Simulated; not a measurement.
The francium ion Fr4+, configuration [Kr] 4d10 4f14 5s2 5p5 5d10 6s2 6p4 (not the ground configuration).

Method: scalar-relativistic Kohn-Sham, LDA (Slater exchange, Perdew-Wang correlation), spin-polarised, spherical densities, finite nucleus; open shells are filled with parallel spins first (spin-orbit coupling, left out, can overturn this in heavy ions); Fermi nuclear charge, rms radius 5.6951 fm; computed with a radial shooting solver on a logarithmic mesh with Libxc functionals.

Energy parts (hartree):
total: -24227.1551
kinetic: 27860.6727
electron-nucleus: -60692.8607
Hartree: 9018.4636
exchange-correlation: -413.4307

Orbitals (lengths in bohr, moments of r in powers of bohr; <r^-3> diverges for s and p1/2):
| orbital | occ. | eigenvalue (hartree) | <r^-3> | <1/r> |
|---|---|---|---|---|
| 1s up | 1 | -3722.182 | - | 111.2 |
| 1s down | 1 | -3722.171 | - | 111.2 |
| 2s up | 1 | -682.6357 | - | 26.19 |
| 2s down | 1 | -682.6291 | - | 26.19 |
| 2p up | 3 | -577.8846 | 37560 | 22.50 |
| 2p down | 3 | -577.8757 | 37560 | 22.50 |
| 3s up | 1 | -169.8198 | - | 9.689 |
| 3s down | 1 | -169.8124 | - | 9.689 |
| 3p up | 3 | -140.2827 | 8912 | 8.636 |
| 3p down | 3 | -140.2746 | 8912 | 8.636 |
| 3d up | 5 | -112.3119 | 1039 | 8.064 |
| 3d down | 5 | -112.3042 | 1039 | 8.064 |
| 4s up | 1 | -42.48851 | - | 4.207 |
| 4s down | 1 | -42.47655 | - | 4.207 |
| 4p up | 3 | -32.81132 | 2272 | 3.747 |
| 4p down | 3 | -32.79844 | 2272 | 3.747 |
| 4d up | 5 | -22.29973 | 238.0 | 3.381 |
| 4d down | 5 | -22.28536 | 238.2 | 3.382 |
| 4f up | 7 | -10.88065 | 51.22 | 3.022 |
| 4f down | 7 | -10.86476 | 51.27 | 3.023 |
| 5s up | 1 | -9.98120 | - | 1.855 |
| 5s down | 1 | -9.93630 | - | 1.855 |
| 5p up | 3 | -7.07963 | 499.8 | 1.607 |
| 5p down | 2 | -7.03459 | 499.6 | 1.607 |
| 5d up | 5 | -3.86191 | 40.77 | 1.305 |
| 5d down | 5 | -3.81751 | 40.76 | 1.305 |
| 6s up | 1 | -2.56986 | - | 0.7945 |
| 6s down | 1 | -2.51562 | - | 0.7967 |
| 6p up | 3 | -1.85200 | 88.34 | 0.6585 |
| 6p down | 1 | -1.79607 | 88.12 | 0.6567 |

The highest occupied level is 6p down at -48.874 eV. The spin density at the nucleus is -14.583 e/bohr^3 (1s -6.272, 2s 1.537, 3s 1.437, 4s -0.129, 5s -3.366, 6s -7.789). The density falls to 0.001 e/bohr^3 at r = 3.58 bohr.

Time and hardware: the run behind this took 0.41 s (wall time) on one thread (processor not recorded).
